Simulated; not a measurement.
The numbers below are computed, except where a source is named.
Cn I, 112 electrons, occupied as [Rn] 5f14 6d10 7s2 (a chosen configuration; the ground configuration is not known). Code: a radial shooting solver on a logarithmic mesh with Libxc functionals. Model: Dirac Kohn-Sham, BLYP, spin-unpolarised, spherical densities, point nucleus.

Radial electron density D(r) = 4 pi r^2 rho(r):

```
   r/bohr * D(r) (the largest magnitude, 227, reaches the edge; | marks zero)
 0.001178 |                     *
 0.001622 |                            *
 0.002251 |                                   *
   0.0031 |                                          *
  0.00427 |                                               *
 0.005927 |                                                 *
 0.008162 |                                             *
  0.01124 |                                         *
   0.0156 |                                         *
  0.02149 |                                                *
  0.02983 |                                                      *
  0.04108 |                                                 *
  0.05657 |                                             *
  0.07853 |                                                     *
   0.1082 |                                                  *
   0.1489 |                                      *
   0.2068 |                                           *
   0.2847 |                              *
   0.3921 |                 *
   0.5443 |                 *
   0.7496 |          *
    1.032 |     *
    1.433 |  *
    1.973 | *
    2.718 |*
    3.773 *
    5.195 *
    7.155 *
```

D(r) has 5 maxima, at r = 0.00547, 0.0306, 0.0885, 0.210, 0.487 bohr, and minima at 0.0134, 0.0539, 0.154, 0.415 bohr, inside which lie 2.26, 10.53, 30.35, 63.65 electrons.

Time and hardware: the run behind this needed 0.25 s (wall time) on one thread (processor not recorded).
